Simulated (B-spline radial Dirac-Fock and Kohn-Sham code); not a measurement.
## Run log: Fr⁴⁺

ΔSCF core binding energies without Breit or QED terms, calculated with a radial atomic solver. Keys: rel is the Hamiltonian (dirac, or spin-free x2c and nr, where L3 and M5 stand for the whole 2p and 3d shells), method is hf or an exchange,correlation pair (spin-unpolarised, also for the hole states), nuc the nuclear model, radius_factor scales its radius, rmax is the box in bohr, h the logarithmic mesh step, order the B-spline order, points the quadrature points per cell, c_factor scales the speed of light, and damp, ndamp, maxit and tol steer the iteration. The run stops when the commutator error falls below 10·tol·max(1, Z/10), or the numerical noise floor, and the energy has settled to about 1e-8 Ha; the virial ratio is −V/T.

Input (task.json):

```json
{"items": [{"Z": 87, "q": 4, "cfg": [[1, 0, 2], [2, 0, 2], [2, 1, 6], [3, 0, 2], [3, 1, 6], [3, 2, 10], [4, 0, 2], [4, 1, 6], [4, 2, 10], [4, 3, 14], [5, 0, 2], [5, 1, 6], [5, 2, 10], [6, 0, 2], [6, 1, 3]], "A": 223, "rrms": 5.6951, "do": "settings", "holes": ["K", "L3", "M5"],
  "settings": [{"rel": "dirac", "method": "rpbe,pbe", "nuc": "fermi", "radius_factor": 1.0, "rmax": 45.0, "h": 0.3, "order": 8, "points": 10, "c_factor": 1.0, "maxit": 60, "damp": 0.5, "ndamp": 3, "tol": 1e-08}]}]}
```

Command: `python xray2_run.py task.json out`

Ground-state iterations:

```
iter   energy (Ha)        error
   1   -24311.91752564  3.49e+00
   2   -24314.72955156  2.08e-01
   3   -24315.28173924  5.67e-02
   4   -24315.32238741  2.51e-02
   5   -24315.32568341  7.21e-03
   6   -24315.32635405  1.19e-03
   7   -24315.32636996  1.46e-04
   8   -24315.32637025  2.08e-05
   9   -24315.32637026  1.25e-06
  10   -24315.32637026  6.60e-08
```

The ground state converged in 10 iterations, with total energy -24315.32637 Ha, virial ratio 1.83997 and highest orbital energy -45.63 eV. ΔSCF binding energies: K (1s) 101853.9 eV, L3 (2p3/2) 15070.3 eV, M5 (3d5/2) 3026.5 eV.
